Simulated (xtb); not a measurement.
The xtb input:
```
$ xtb mol.xyz --gfn 1 --uhf 1 --ohess --json

# file mol.xyz
6

N      1.07284404    -0.47233394    -0.03757332
Si    -0.46623376     0.17659403     0.02505938
H      1.90814349     0.00985181    -0.32564380
H     -0.91969709    -0.03779712     1.41254787
H     -1.29533293    -0.71428448    -0.80899513
H     -0.67574904     1.57625096    -0.36572701
```

Q: What does this run give for the harmonic frequencies (imaginary ones negative), total energy at the end of the optimisation, zero-point energy?

A: 
The harmonic frequencies (imaginary ones negative) is 151, 276, 547, 581, 770, 845, 857, 981, 2176, 2191, 2217, 3571 cm⁻¹. The total energy at the end of the optimisation is -7.1714 Eh and the zero-point energy comes out as 21.7 kcal/mol.
